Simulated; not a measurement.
All-electron atom: Es III in [Xe] 4f14 5d10 5f11 6s1 6p6 7p1 (not the ground configuration). Method: Dirac Kohn-Sham, XLYP, spin-unpolarised, spherical densities, finite nucleus; open shells fill j = l - 1/2 first; Fermi nuclear charge, rms radius 5.85 fm (estimated from 0.836 A^(1/3) + 0.57 fm); computed with a radial shooting solver on a logarithmic mesh with Libxc functionals.

Normalised radial functions P(r) = r R(r) (large component), r in bohr:

```
   r/bohr * 6s1/2, o 7p1/2, + 7p3/2 (the largest magnitude, 1.08, reaches the edge; | marks zero, & curves that meet)
0.0008236                             & *
0.0009665                             & *
 0.001134                             & *
 0.001331                             &  *
 0.001562                             &  *
 0.001848                             &  *
 0.002168                             &  *
 0.002545                             &  *
 0.002986                             &   *
 0.003504                             &   *
 0.004112                             +o  *
 0.004865                             +o  *
 0.005709                             +o  *
 0.006699                             +o *
 0.007861                             +o *
 0.009226                             |&*
  0.01091                             |&
  0.01281                             *&
  0.01503                            *|+o
  0.01764                           * |+o
   0.0207                          *  |+o
  0.02448                        *    | &
  0.02873                        *    |o+
  0.03372                        *    |o+
  0.03957                        *    |&
  0.04643                          *  o+
  0.05493                            o&
  0.06446                           o+|  *
  0.07564                           o+|    *
  0.08876                           & |      *
   0.1042                           & |      *
   0.1222                           +o|    *
   0.1446                            +*o
   0.1697                        *    |+o
   0.1991                    *        | +o
   0.2337                   *         |  &
   0.2742                      *      | o+
   0.3244                             o&
   0.3807                          o +|        *
   0.4467                        o +  |              *
   0.5243                         &   |             *
   0.6152                         + o |      *
   0.7278                        *  + |o
    0.854            *                | +  o
    1.002    *                        |    + o
    1.176  *                          |      &
     1.38     *                       |    o +
    1.633          *                  |o   +
    1.916                 *       o   |+
    2.248                    o *  +   |
    2.639                o   +     *  |
    3.096              o +           *|
    3.634              o+             *
    4.298               +o            *
    5.044                 +  o        *
    5.919                     + o     *
    6.946                        + o  *
    8.152                          + o*
    9.643                            +&
    11.32                             &
    13.28                             &
```

6s1/2: eigenvalue -78.145 eV, 5 radial nodes at r = 0.0134, 0.0562, 0.145, 0.317, 0.677 bohr, <r> = 1.27 bohr, 90 % of the charge inside 1.81 bohr. 7p1/2: eigenvalue -13.390 eV, 5 radial nodes at r = 0.0459, 0.137, 0.315, 0.687, 1.68 bohr, <r> = 3.69 bohr, 90 % of the charge inside 5.28 bohr. 7p3/2 (empty): eigenvalue -11.470 eV, 5 radial nodes at r = 0.0568, 0.159, 0.358, 0.784, 1.98 bohr, <r> = 4.21 bohr, 90 % of the charge inside 6.01 bohr.

Run time: the calculation behind this needed 0.28 s of wall time on one thread (processor not recorded).
